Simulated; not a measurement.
A nudged elastic band was laid between two geometries of AlH5N2Si (9 atoms, charge 0, multiplicity 1).

The calculation used RKS PBE0-D4/def2-SVP.

| Item | Value |
| --- | --- |
| movable images | 7 |
| climbing image | yes |
| spring | 5.0 eV/Å² |
| optimiser | quadratic models (default) |
| start path | IDPP |
| force threshold | 0.05 eV/Å |
| iteration limit | 58 |
| end points | relaxed |

First end point:

```xyz
9
Properties=species:S:1:pos:R:3
N -0.253 1.759 0.236
Si 0.556 0.240 0.215
N -0.404 -1.239 0.366
Al 0.312 -1.540 -1.250
H -0.916 2.056 -0.468
H 0.027 2.512 0.852
H 1.630 0.423 1.245
H -1.008 -1.563 1.119
H 0.144 -2.694 -2.331
```

Last end point:

```xyz
9
Properties=species:S:1:pos:R:3
N -0.276 1.751 0.257
Si 0.557 0.244 0.210
N -0.389 -1.242 0.369
Al 0.311 -1.536 -1.258
H 0.045 2.520 0.831
H -0.953 2.040 -0.437
H 1.649 0.439 1.218
H -0.984 -1.570 1.127
H 0.128 -2.691 -2.334
```

Task: Which bonds break or form, and what moves?

Result: No bond is made or broken. The dihedral H6–N1–Si2–Al4 goes from -171 to -4°. The two ends are copies of one structure, up to a mirror image or an exchange of like atoms.

Task: What energy profile does the band end with?

Result: It converged. The highest image is number 4 of 0 to 8, 5.3 kcal/mol above the ends, which have the same energy within 2 meV. A vibrational analysis at the climbing image gives one clearly imaginary mode, 253i cm⁻¹: a first-order saddle point.

```
image  path coordinate (Å)  energy (kcal/mol)  dihedral H6–N1–Si2–Al4 (°)
    0                 0.00                0.0                        -171
    1                 0.53                0.7                         157
    2                 1.06                2.9                         149
    3                 1.60                4.6                         129
    4                 2.13                5.3                         103
    5                 2.55                4.5                          70
    6                 2.97                1.9                          28
    7                 3.39                0.4                           6
    8                 3.81                0.0                          -4
```

Task: What is the geometry of the highest image?

Result: 
```xyz
9
Properties=species:S:1:pos:R:3:forces:R:3
N -0.433 1.714 -0.005 0.00 0.00 0.00
Si 0.596 0.307 -0.040 0.00 0.00 0.00
N -0.191 -1.153 0.564 0.00 0.00 0.00
Al 0.054 -1.650 -1.142 0.00 0.00 0.00
H -0.052 2.593 -0.342 0.00 0.00 0.00
H -0.961 1.878 0.848 0.00 0.00 0.00
H 1.938 0.601 0.577 0.00 0.00 0.00
H -0.540 -1.385 1.490 0.00 0.00 0.00
H -0.323 -2.952 -1.966 0.00 0.00 0.00
```

Task: What are the harmonic wavenumbers there?

Result: 253i, 177, 260, 381, 396, 434, 471, 613, 646, 711, 767, 836, 862, 917, 959, 1533, 1935, 2135, 3577, 3605, 3678 cm⁻¹.

The band took 16 iterations and roughly 6 core-minutes.

The run took 5.7 min on 1 thread of Arm Neoverse V1, with other jobs on the host, peak memory 0.17 GiB.
